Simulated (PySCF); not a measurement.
Species: Au(C2H4)Cl, C2H4AuCl (singlet state).
SMILES: `[Cl][Au]1<-[CH2]=[CH2]->1`

The closed-shell ground state was solved at several levels (PySCF, density fitting, gas phase). Geometry: PBE0-D3(BJ)/def2-SVP; no solvent, vibrations or thermal averaging. Atoms past krypton carry effective core potentials; spin–orbit coupling is left out.

```tsv
level	basis functions	HOMO (eV)	LUMO (eV)	gap (eV)	dipole (D)
CAM-B3LYP/def2-SVPD	134	-8.91	-0.88	8.03	6.30
PBE0/pcSseg-1 (def2-TZVP on Au)	118	-7.55	-1.89	5.66	6.10
```

Task: Estimate the row for B3LYP/pcSseg-1 (def2-TZVP on Au), a basis of 118 functions; the other rows only guide the guess.

Result: HOMO -7.28 eV, LUMO -2.07 eV, gap 5.21 eV, dipole 5.97 D.

Task: Over all these levels, which gives the widest orbital gap and which the narrowest?

Result: CAM-B3LYP/def2-SVPD (range-separated hybrid) has the widest, 8.03 eV, and B3LYP/pcSseg-1 (def2-TZVP on Au) (global hybrid, 20 % exact exchange) the narrowest, 5.21 eV. Functional and basis both differ between the two, so the spread mixes both effects.

Task: How far do the dipole and the HOMO energy spread over the levels?

Result: The dipole runs from 5.97 to 6.30 D (mean 6.13 D) and the HOMO from -8.91 to -7.28 eV.

Wall-clock times with 8 atoms in the input: B3LYP/pcSseg-1 Au:def2-TZVP NMR shielding, 7.4 s; PBE0/pcSseg-1 Au:def2-TZVP NMR shielding, 7.7 s; TDDFT CAM-B3LYP/def2-SVPD, 15 s. They ran on one thread (processor not recorded). This isn't a like-for-like benchmark.
